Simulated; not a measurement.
Rf, configuration [Rn] 5f14 6d2 7s2.

Calculated with a radial shooting solver on a logarithmic mesh with Libxc functionals: scalar-relativistic Kohn-Sham, exchange-only B88, spin-polarised, spherical densities, finite nucleus; open shells are filled with parallel spins first (spin-orbit coupling, left out, can overturn this in heavy ions); Fermi nuclear charge, rms radius 5.95 fm (estimated from 0.836 A^(1/3) + 0.57 fm).

Energy parts (eV):
total: -1046457.07
kinetic: 1309007.59
electron-nucleus: -2721203.70
Hartree: 381744.30
exchange: -16005.25

Orbitals (lengths in bohr, moments of r in powers of bohr; <r^-3> diverges for s and p1/2; r(max) is where P^2 peaks):
1s down: occ. 1; eigenvalue (eV) -157656.0; r(max) 0.006353; <r^2> 0.0001811; <r^4> 9.864e-08
1s up: occ. 1; eigenvalue (eV) -157656.0; r(max) 0.006353; <r^2> 0.0001811; <r^4> 9.864e-08
2s up: occ. 1; eigenvalue (eV) -30980.71; r(max) 0.03947; <r^2> 0.002660; <r^4> 0.00001262
2s down: occ. 1; eigenvalue (eV) -30980.68; r(max) 0.03947; <r^2> 0.002660; <r^4> 0.00001262
2p up: occ. 3; eigenvalue (eV) -24413.68; r(max) 0.03521; <r^2> 0.002576; <r^-3> 81680; <r^4> 0.00001337
2p down: occ. 3; eigenvalue (eV) -24413.66; r(max) 0.03521; <r^2> 0.002576; <r^-3> 81680; <r^4> 0.00001337
3s down: occ. 1; eigenvalue (eV) -8117.474; r(max) 0.1129; <r^2> 0.01713; <r^4> 0.0004447
3s up: occ. 1; eigenvalue (eV) -8117.473; r(max) 0.1129; <r^2> 0.01713; <r^4> 0.0004447
3p down: occ. 3; eigenvalue (eV) -6342.784; r(max) 0.1190; <r^2> 0.01949; <r^-3> 20820; <r^4> 0.0005947
3p up: occ. 3; eigenvalue (eV) -6342.783; r(max) 0.1190; <r^2> 0.01949; <r^-3> 20820; <r^4> 0.0005947
3d up: occ. 5; eigenvalue (eV) -5088.762; r(max) 0.09803; <r^2> 0.01645; <r^-3> 2028; <r^4> 0.0004696
3d down: occ. 5; eigenvalue (eV) -5088.753; r(max) 0.09803; <r^2> 0.01645; <r^-3> 2028; <r^4> 0.0004696
4s up: occ. 1; eigenvalue (eV) -2210.904; r(max) 0.2503; <r^2> 0.07717; <r^4> 0.008483
4s down: occ. 1; eigenvalue (eV) -2210.890; r(max) 0.2503; <r^2> 0.07717; <r^4> 0.008483
4p up: occ. 3; eigenvalue (eV) -1634.463; r(max) 0.2739; <r^2> 0.09386; <r^-3> 5831; <r^4> 0.01275
4p down: occ. 3; eigenvalue (eV) -1634.451; r(max) 0.2739; <r^2> 0.09386; <r^-3> 5831; <r^4> 0.01275
4d up: occ. 5; eigenvalue (eV) -1156.539; r(max) 0.2764; <r^2> 0.1013; <r^-3> 529.8; <r^4> 0.01556
4d down: occ. 5; eigenvalue (eV) -1156.524; r(max) 0.2764; <r^2> 0.1013; <r^-3> 529.8; <r^4> 0.01556
4f up: occ. 7; eigenvalue (eV) -685.8693; r(max) 0.2349; <r^2> 0.09406; <r^-3> 123.3; <r^4> 0.01512
4f down: occ. 7; eigenvalue (eV) -685.8569; r(max) 0.2349; <r^2> 0.09406; <r^-3> 123.3; <r^4> 0.01512
5s up: occ. 1; eigenvalue (eV) -522.5951; r(max) 0.5050; <r^2> 0.3083; <r^4> 0.1323
5s down: occ. 1; eigenvalue (eV) -522.5649; r(max) 0.5050; <r^2> 0.3083; <r^4> 0.1323
5p up: occ. 3; eigenvalue (eV) -335.2989; r(max) 0.5694; <r^2> 0.4036; <r^-3> 1559; <r^4> 0.2309
5p down: occ. 3; eigenvalue (eV) -335.2787; r(max) 0.5694; <r^2> 0.4036; <r^-3> 1559; <r^4> 0.2308
5d up: occ. 5; eigenvalue (eV) -168.2863; r(max) 0.6316; <r^2> 0.5374; <r^-3> 120.5; <r^4> 0.4316
5d down: occ. 5; eigenvalue (eV) -168.2675; r(max) 0.6317; <r^2> 0.5372; <r^-3> 120.5; <r^4> 0.4310
6s up: occ. 1; eigenvalue (eV) -76.1883; r(max) 1.046; <r^2> 1.461; <r^4> 3.075
6s down: occ. 1; eigenvalue (eV) -75.8838; r(max) 1.045; <r^2> 1.452; <r^4> 3.029
6p up: occ. 3; eigenvalue (eV) -32.7176; r(max) 1.285; <r^2> 2.432; <r^-3> 236.4; <r^4> 9.034
6p down: occ. 3; eigenvalue (eV) -32.0044; r(max) 1.280; <r^2> 2.395; <r^-3> 241.2; <r^4> 8.735
5f up: occ. 7; eigenvalue (eV) -16.4044; r(max) 0.7417; <r^2> 1.084; <r^-3> 16.26; <r^4> 2.435
5f down: occ. 7; eigenvalue (eV) -16.2292; r(max) 0.7413; <r^2> 1.066; <r^-3> 16.39; <r^4> 2.312
7s up: occ. 1; eigenvalue (eV) -5.6714; r(max) 2.758; <r^2> 12.23; <r^4> 239.7
7s down: occ. 1; eigenvalue (eV) -4.4234; r(max) 2.788; <r^2> 13.29; <r^4> 295.1
6d up: occ. 2; eigenvalue (eV) -1.9123; r(max) 1.981; <r^2> 10.36; <r^-3> 5.447; <r^4> 251.1
6d down: occ. 0; eigenvalue (eV) -0.7252; r(max) 1.955; <r^2> 13.51; <r^-3> 5.126; <r^4> 570.3

The highest occupied level is 6d up at -1.912 eV. Spin moment in Bohr magnetons: 2. Summed over all electrons, <r^2> = 90.47 bohr^2, which gives a Langevin (diamagnetic) susceptibility term of -71.7 x 10^-6 cm^3/mol. The density falls to 0.001 e/bohr^3 at r = 5.02 bohr.

The calculation behind this took 0.37 s of wall time on one thread (processor not recorded).
